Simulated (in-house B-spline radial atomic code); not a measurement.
## Binding energies in the protactinium ion Pa⁺

NIST's tabulated ground configuration is [Rn] 5f2 7s2; each binding energy is the energy of the ion with one electron taken from that subshell, relaxed, less that of the parent. Method: Dirac-Kohn-Sham PBE0, spherical fractional occupations, Fermi nucleus of rms radius 5.69952 fm. Calculated with an all-electron radial atomic-structure program (B-spline basis). Energies include first-order Breit, QED and recoil terms.

Caution: exact exchange at fractional occupations of open shells leaves self-interaction of up to several eV.

```csv
subshell,X-ray name,binding energy (eV),-ε (eV),relaxation (eV)
1s,K,112863,112832.2,-661.1
2s,L1,21063.7,21039.6,-119.7
2p1/2,L2,20353.9,20288.5,-158.8
2p3/2,L3,16744.1,16662.4,-135.2
3s,M1,5331.1,5317.4,-34.1
3p1/2,M2,4990.8,4973.0,-37.3
3p3/2,M3,4163.3,4137.8,-36.1
3d3/2,M4,3622.3,3585.5,-44.1
3d5/2,M5,3454.3,3415.4,-43.8
4s,N1,1372.1,1361.8,-15.2
4p1/2,N2,1217,1206.2,-15.3
4p3/2,N3,1002.8,989.0,-15.8
4d3/2,N4,753.8,738.9,-15.9
4d5/2,N5,714.4,698.7,-16.2
4f5/2,N6,387.1,370.1,-16.7
4f7/2,N7,377.2,359.8,-16.9
5s,O1,316.3,309.4,-8.0
5p1/2,O2,255.7,248.9,-7.7
5p3/2,O3,206.1,198.4,-8.0
5d3/2,O4,116,108.7,-7.3
5d5/2,O5,108.7,101.2,-7.4
6s,P1,60.48,55.87,-4.80
6p1/2,P2,42.2,37.86,-4.46
6p3/2,P3,33.8,29.33,-4.49
5f,-,13.57,7.93,-5.51
7s,-,12.75,10.34,-2.43
```

Relaxation = -ε minus the binding energy without Breit, QED and recoil terms. With a density functional, K lines can miss by some tenths of a per cent, more in light atoms. For a density functional the relaxation so defined is negative, because -ε of a Kohn-Sham level is smaller than the binding energy.

Emission lines follow as differences of binding energies, with λ = 12398.42 eV·Å / E:

| line | holes | energy (eV) | wavelength (Å) |
| --- | --- | --- | --- |
| K-L3 | 1s → 2p3/2 | 96118.7 | 0.12899 |
| K-L2 | 1s → 2p1/2 | 92508.9 | 0.13402 |
| K-M3 | 1s → 3p3/2 | 108699.5 | 0.11406 |
| L3-M5 | 2p3/2 → 3d5/2 | 13289.8 | 0.93293 |
| L2-M4 | 2p1/2 → 3d3/2 | 16731.6 | 0.74102 |
| L1-M3 | 2s → 3p3/2 | 16900.4 | 0.73362 |
| L3-M1 | 2p3/2 → 3s | 11413.0 | 1.0863 |
| L2-N4 | 2p1/2 → 4d3/2 | 19600.1 | 0.63257 |
| M5-N7 | 3d5/2 → 4f7/2 | 3077.1 | 4.0293 |
| M4-N6 | 3d3/2 → 4f5/2 | 3235.2 | 3.8324 |

(1) What screening constant σ does Moseley's law, E = (3/4)·13.6057 eV·(Z - σ)², need for K-L3?

Moseley's non-relativistic formula needs a falling, then negative, screening constant for heavy elements, because relativity binds the 1s electron more strongly than the formula allows.

(2) What does it cost to remove both a 2s and a 5p3/2 electron?

(3) What does it cost to remove both a 3d5/2 and a 3d3/2 electron?

(4) What does it cost to remove both a 3p1/2 and a 4d3/2 electron?

Results:

(1) σ = -6.05.

(2) 21293 eV, which is 23.54 eV more than the two single binding energies together.

(3) 7175.9 eV, which is 99.24 eV more than the two single binding energies together.

(4) 5790.2 eV, which is 45.74 eV more than the two single binding energies together.

Time and hardware: 40 timed runs behind this took 1.7 to 2.2 s of wall time each (median 1.8 s), on one thread (processor not recorded).
